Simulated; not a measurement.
Reactions of `NC(S)N[SiH3]`.

Isolated molecules relaxed with PBE0-D4/def2-TZVP; ΔE leaves out vibrations. CCSD(T)/CBS adds triple-zeta CCSD(T) − MP2 to the extrapolated MP2 energy (def2 sets, frozen cores). This one scheme is used for every species. For Se outer-core shells are correlated without core-valence functions, which leaves a few kJ/mol of doubt a bond. Scalar relativity is left out up to krypton. One conformer a species, not always the lowest.

Problem. Order these by ΔE at CCSD(T)/CBS, lowest first. (An estimate is asked.)
A. `NC(S)N[SiH3]` + `C=C[Si](N)(O)Cl` → `C=C[Si](N)(Cl)O[SiH3]` + `NC(N)S`
B. `NC(S)N[SiH3]` + `O=CCO` → `O=CC(O)[SiH3]` + `NC(N)S`
C. `NC(S)N[SiH3]` → `NC(N)S` + `[SiH2]`
D. `NC(S)N[SiH3]` + `N=C(N)[SeH]` → `N=C(N)[Se][SiH3]` + `NC(N)S`

Solution. A (-0.61 eV), D (-0.15 eV), B (+0.61 eV), C (+2.95 eV).

Largest T1 diagnostic: 0.015, for `O=CC(O)[SiH3]`.

Wall-clock times of runs on species here: PBE0-D4/def2-TZVP vibrational analysis (6 runs), 0.9 s to 4.2 min each. They ran on 2 to 4 threads of various Arm Neoverse and Intel Xeon processors (where recorded). Some shared hosts; development build.
